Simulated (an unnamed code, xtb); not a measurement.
Molecule: CAuO, net charge 1, singlet state. SMILES: O=[C+][Au]

Atoms: Au1, C2, O3. Bonds: Au1-C2, C2-O3.

Optimised bond lengths (Å) and angles (degrees) at several levels: GFN-FF with xtb; GFN2-xTB with xtb; SVWN5/def2-TZVP with the unnamed code; r2SCAN/def2-TZVP with the unnamed code; B3LYP-D3(BJ)/def2-TZVP with the unnamed code; wB97X-V/def2-TZVP with the unnamed code; MP2/def2-TZVP with the unnamed code.

```csv
coordinate,GFN-FF,GFN2-xTB,SVWN5/def2-TZVP,r2SCAN/def2-TZVP,B3LYP-D3(BJ)/def2-TZVP,wB97X-V/def2-TZVP,MP2/def2-TZVP
Au1-C2,1.959,1.863,1.860,1.893,?,1.970,1.914
C2-O3,1.193,1.107,1.122,1.120,?,1.114,1.129
Au1-C2-O3,180.0,180.0,180.0,180.0,180.0,180.0,180.0
```

Task: Some entries are withheld; supply them.

Result: 
- Au1-C2, B3LYP-D3(BJ)/def2-TZVP: 1.952
- C2-O3, B3LYP-D3(BJ)/def2-TZVP: 1.115
